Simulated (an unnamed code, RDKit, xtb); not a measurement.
Species: sum formula HSO3, net charge -1, singlet state. SMILES: O=[SH](=O)[O-]

Atoms: S1, O2, O3, O4, H5. Bonds: S1-O2, S1-O3, S1-O4, S1-H5.

Optimised bond lengths (Å) and angles (degrees) at several levels: UFF with RDKit; GFN2-xTB with xtb; B3LYP-D3(BJ)/def2-TZVP with the unnamed code.

| coordinate | UFF | GFN2-xTB | B3LYP-D3(BJ)/def2-TZVP |
|---|---|---|---|
| S1-O2 | 1.502 | 1.457 | 1.461 |
| S1-H5 | 1.370 | 1.447 | 1.370 |
| O2-S1-O3 | 109.5 | 115.1 | 114.6 |
| O2-S1-H5 | 109.5 | 102.9 | 103.7 |
